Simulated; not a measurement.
Values are calculated unless marked as measured or tabulated.
All-electron atom: Po21+ in [Kr] 4d10 4f14 5s2 5p1. Code: a radial shooting solver on a logarithmic mesh with Libxc functionals. Model: non-relativistic Kohn-Sham, LB94 model potential, spin-polarised, spherical densities, point nucleus; open shells are filled with parallel spins first (spin-orbit coupling, left out, can overturn this in heavy ions); relativity is left out, which matters for an element this heavy.

Normalised radial functions P(r) = r R(r), r in bohr:

r,5s up,5p up
0.001745,0.1006,0.0047
0.002603,0.1390,0.0100
0.003883,0.1845,0.0211
0.005839,0.2297,0.0439
0.008711,0.2532,0.0863
0.013,0.2204,0.1591
0.01939,0.0882,0.2650
0.02916,-0.1565,0.3742
0.04349,-0.3841,0.3778
0.06489,-0.3163,0.1256
0.0968,0.1979,-0.3551
0.1456,0.5820,-0.5310
0.2172,-0.0639,0.1577
0.324,-0.8376,0.8137
0.4833,0.0556,-0.0216
0.7268,1.3407,-1.2775
1.084,0.8891,-0.9472
1.617,0.1392,-0.1746
2.413,0.0035,-0.0055

5s up: eigenvalue -582.76 eV, 4 radial nodes at r = 0.0229, 0.0851, 0.212, 0.477 bohr, <r> = 0.806 bohr, 90 % of the charge inside 1.12 bohr. 5p up: eigenvalue -539.38 eV, 3 radial nodes at r = 0.0727, 0.203, 0.480 bohr, <r> = 0.831 bohr, 90 % of the charge inside 1.16 bohr.

Time and hardware: the calculation behind this took 0.17 s of wall time on one thread (processor not recorded).
